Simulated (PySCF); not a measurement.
In2(mu-NH2)2(Cl)4 (Cl4H4In2N2), SMILES [NH2][In]([Cl])[Cl].[NH2][In]([Cl])[Cl] (of the two monomers; the molecule is their bridged dimer), neutral, multiplicity 1.

Coordinates come from a B3LYP-D3(BJ)/def2-SVP optimisation. The isomer is the one that the SMILES or the coordinates give; other isomers of the formula were not compared. The def2 effective core potentials stand for the cores of In; spin–orbit coupling is left out. The values are those of a single conformer.

The numbers are results of C-PCM-PBE0/def2-SVP in PySCF, not measurements.

The values are the electrostatic part of the solvation free energy, E(continuum) − E(gas) at the gas-phase geometry, in a cavity of scaled van der Waals radii (PySCF's table); cavitation and dispersion terms are not included. A continuum can't describe solvent molecules that bind to the metal. In vacuum the orbital gap is 6.53 eV. The dipole moment in vacuum is 0.00 D.

Computed values in water (ε = 78.36), n-hexane (ε = 1.88), tetrahydrofuran (ε = 7.43):
| solvent | ε | ΔG(elec) (kcal/mol) | dipole (D) | gap (eV) |
|---|---|---|---|---|
| water | 78.36 | -18.0 | 0.00 | 6.64 |
| n-hexane | 1.88 | -7.8 | 0.00 | 6.61 |
| tetrahydrofuran | 7.43 | -15.4 | 0.00 | 6.64 |
